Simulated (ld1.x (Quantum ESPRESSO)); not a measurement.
## Cutoff test, nitrogen (N), PAW

```json
{
 "Element": "N",
 "Generator": "ld1.x (Quantum ESPRESSO) 7.5",
 "Type": "PAW",
 "Functional": "PBE",
 "Relativity": "non-relativistic",
 "Frozen core": "[He]",
 "Valence charge": "5",
 "Reference configuration": "2s2 2p1 (charge +2)",
 "Partial waves": "2s (bound): rcut 0.95, rcutus 1.10 bohr; 2s channel at -3.1 Ry: rcut 0.95, rcutus 1.10 bohr; 2p (bound): rcut 2.15, rcutus 2.60 bohr; 2p channel at -1.95 Ry: rcut 2.15, rcutus 2.60 bohr; 3d channel at 0.1 Ry: rcut 2.10, rcutus 2.45 bohr; 3d channel at 0.45 Ry: rcut 2.10, rcutus 2.45 bohr",
 "Local potential": "all-electron potential smoothed inside 2.00 bohr (lloc = -1)",
 "Core correction": "a·sin(br)/r model core, default radius (core density twice the valence density)",
 "Augmentation charge": "PSQ, inside the norm-conserving radii"
}
```

The pseudo-atom Hamiltonian at the reference potential is diagonalised in spherical Bessel functions j_l(qr) that vanish at 20 bohr, with q² up to the cutoff. All-electron valence levels (Ry): 2s -3.6106, 2p -2.7573.

Problem. How do the lowest levels (Ry) of each channel move with the cutoff, and are there ghosts?

Solution.

```tsv
cutoff (Ry)	s #1	s #2	p #1	p #2	d #1	d #2	f #1	Σ f·Δε (mRy)
8	-3.5637	-0.9598	-2.7514	-0.6288	-0.5906	-0.2943	-0.2594	99.8
10	-3.5920	-0.9677	-2.7557	-0.6379	-0.5944	-0.2957	-0.2594	38.9
15	-3.6084	-0.9721	-2.7571	-0.7079	-0.5966	-0.2964	-0.2594	4.6
18	-3.6100	-0.9723	-2.7572	-0.7698	-0.5967	-0.2965	-0.2594	1.4
25	-3.6102	-0.9724	-2.7573	-0.7986	-0.5967	-0.2965	-0.2594	0.9
30	-3.6102	-0.9724	-2.7573	-0.8002	-0.5968	-0.2965	-0.2594	0.9
400	-3.6107	-0.9725	-2.7573	-0.8013	-0.5968	-0.2965	-0.2594	0.0
```

Result: no extra level below or beside the all-electron valence levels (s, p, d, f tested); 10 mRy is reached at 15 Ry and 1 mRy at 21 Ry.

Test run stopped at test 6 of 7 (negative rho), 4 before it not solved.

The run behind this took 1.4 s of wall time on one thread (processor not recorded).
